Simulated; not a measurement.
The numbers below are computed, except where a source is named.
Exchange energies: the exact (Fock) value of the Kohn-Sham orbitals and density-functional approximations, as 100 (|E| - |E exact|)/|E exact|, negative where the magnitude is too small. Species: Pd [Kr] 4d10; Cl2+ [Ne] 3s2 3p3; Og [Rn] 5f14 6d10 7s2 7p6; Rb [Kr] 5s1; B4+ 1s1. Level of theory: non-relativistic Kohn-Sham, LDA (Slater exchange, Perdew-Wang correlation), spin-polarised, spherical densities, point nucleus (a radial shooting solver on a logarithmic mesh with Libxc functionals). Every spin shell is full or empty, so the densities are truly spherical. Functionals are evaluated on that one density, not self-consistently.

functional             Pd      Cl2+        Og        Rb       B4+
exact (hartree)  -138.869  -26.8455  -645.651  -97.7368  -1.54590
LDA                 -4.94     -7.85     -3.22     -5.46    -14.20
PBEsol              -2.26     -3.45     -1.57     -2.49     -6.28
revPBE              -0.21     -0.13     -0.30     -0.22     -0.56
OPTX                +1.22     +0.08     +2.29     +0.91     -0.56
SOGGA               -2.27     -3.49     -1.57     -2.50     -6.51
B86b                +0.08     +0.08     -0.06     +0.07     -1.08
EV93                -0.17     +1.16     -0.63     -0.05     +3.78
TPSS                -0.18     +0.20     -0.54     -0.11     +0.03
revTPSS             -0.83     -0.48     -0.90     -0.81     +0.03
r2SCAN              -0.04     +0.01     -0.30     -0.02     +0.03
Tao-Mo              -0.72     -0.16     -0.84     -0.67     +0.05
TASK                -2.27     -2.97     -1.60     -2.41     +0.03
MVS                 +0.11     -0.23     -0.03     +0.04     +0.04

Cost: 5 timed runs behind this took 0.1 to 0.58 s of wall time each (median 0.31 s), on one thread (processor not recorded).
